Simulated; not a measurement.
Fe(mmp)2 (C10H22FeO4). The state is a triplet with charge 0. Geometry r2SCAN-D4/def2-SVP; atoms count from 1.

| atom | x (Å) | y (Å) | z (Å) |
| --- | --- | --- | --- |
| Fe1 | 0.038 | 0.028 | 0.033 |
| O2 | 0.372 | -1.494 | 1.016 |
| C3 | 1.258 | -2.394 | 0.408 |
| C4 | 0.486 | -3.333 | -0.532 |
| C5 | 1.994 | -3.190 | 1.487 |
| C6 | 2.274 | -1.571 | -0.400 |
| O7 | 1.499 | -0.555 | -1.072 |
| C8 | 2.214 | 0.324 | -1.935 |
| H9 | -0.324 | -3.814 | 0.037 |
| H10 | 0.028 | -2.754 | -1.350 |
| H11 | 1.129 | -4.116 | -0.969 |
| H12 | 1.261 | -3.783 | 2.057 |
| H13 | 2.486 | -2.497 | 2.188 |
| H14 | 2.747 | -3.877 | 1.066 |
| H15 | 2.821 | -2.161 | -1.159 |
| H16 | 2.999 | -1.069 | 0.270 |
| H17 | 1.492 | 1.093 | -2.241 |
| H18 | 2.599 | -0.241 | -2.801 |
| H19 | 3.054 | 0.792 | -1.391 |
| O20 | -0.249 | 1.585 | -0.909 |
| C21 | -1.406 | 2.284 | -0.537 |
| C22 | -2.615 | 1.747 | -1.319 |
| C23 | -1.206 | 3.776 | -0.802 |
| C24 | -1.619 | 2.059 | 0.969 |
| O25 | -1.366 | 0.654 | 1.187 |
| C26 | -1.544 | 0.174 | 2.518 |
| H27 | -2.388 | 1.794 | -2.395 |
| H28 | -2.795 | 0.693 | -1.056 |
| H29 | -3.535 | 2.324 | -1.122 |
| H30 | -1.061 | 3.932 | -1.883 |
| H31 | -0.299 | 4.127 | -0.286 |
| H32 | -2.067 | 4.383 | -0.475 |
| H33 | -2.645 | 2.292 | 1.312 |
| H34 | -0.889 | 2.640 | 1.564 |
| H35 | -1.181 | -0.862 | 2.511 |
| H36 | -2.613 | 0.231 | 2.789 |
| H37 | -0.946 | 0.778 | 3.223 |

Single mean-field runs in def2-TZVP are fitted with def2-universal-jkfit. At PBE0-D4/def2-TZVP a quintet of charge 0 lies 0.62 eV below the triplet, each at its own geometry.

Q: Estimate the Mulliken populations of the heavy atoms from the PBE0/def2-TZVP orbitals of the program.

A: 
| atom | charge (e) | spin (α − β) | d electrons |
| --- | --- | --- | --- |
| Fe1 | 0.49 | 2.01 | 6.59 |
| O2 | -0.59 | 0.01 | – |
| C3 | 0.32 | 0.00 | – |
| C4 | -0.40 | 0.01 | – |
| C5 | -0.38 | 0.00 | – |
| C6 | -0.05 | -0.01 | – |
| O7 | -0.26 | -0.01 | – |
| C8 | -0.23 | 0.00 | – |
| O20 | -0.59 | 0.01 | – |
| C21 | 0.32 | 0.00 | – |
| C22 | -0.40 | 0.01 | – |
| C23 | -0.38 | 0.00 | – |
| C24 | -0.05 | -0.01 | – |
| O25 | -0.26 | -0.01 | – |
| C26 | -0.23 | 0.00 | – |
Mulliken values depend strongly on the basis.

Q: Where does the spin sit?

A: Summed by element: Fe 2.01, O 0.00, C -0.01, H 0.00, of 2 unpaired in all. Largest on single atoms: Fe1 2.01, O2 0.01, O20 0.01.

Q: And the Mayer bond orders between heavy atoms (over 0.3)?

A: Fe1–O2 0.75 (1.84 Å); Fe1–O7 0.45 (1.92 Å); Fe1–O20 0.75 (1.84 Å); Fe1–O25 0.45 (1.92 Å); O2–C3 1.02 (1.40 Å); C3–C4 0.97 (1.54 Å); C3–C5 0.95 (1.53 Å); C3–C6 0.97 (1.54 Å); C6–O7 0.88 (1.44 Å); O7–C8 0.92 (1.43 Å); O20–C21 1.02 (1.40 Å); C21–C22 0.97 (1.54 Å); C21–C23 0.95 (1.53 Å); C21–C24 0.97 (1.54 Å); C24–O25 0.88 (1.44 Å); O25–C26 0.92 (1.43 Å).
